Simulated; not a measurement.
Values are calculated unless marked as measured or tabulated.
Removal energies from the actinium ion Ac13+, [Xe] 4f14 5d(3/2: 4, 5/2: 4), by Delta-SCF beside the eigenvalue of the level emptied. Code: a radial shooting solver on a logarithmic mesh with Libxc functionals. Model: Dirac Kohn-Sham, PBE, spin-unpolarised, spherical densities, finite nucleus; Fermi nuclear charge, rms radius of each element as measured or else 0.836 A^(1/3) + 0.57 fm. Sub-shells are occupied by j as written (lower j first in brackets).

removed from	final configuration	Delta-SCF (eV)	-eigenvalue (eV)
5d5/2	[Xe] 4f14 5d(3/2: 4, 5/2: 3)	281.30	269.18
5d3/2	[Xe] 4f14 5d(3/2: 3, 5/2: 4)	288.67	276.30
5p3/2	[Kr] 4d10 4f14 5s2 5p(1/2: 2, 3/2: 3) 5d(3/2: 4, 5/2: 4)	373.64	360.26
5p1/2	[Kr] 4d10 4f14 5s2 5p(1/2: 1, 3/2: 4) 5d(3/2: 4, 5/2: 4)	419.53	405.16

Run times: 5 timed runs behind this took 0.15 to 0.17 s of wall time each (median 0.16 s), on one thread (processor not recorded).
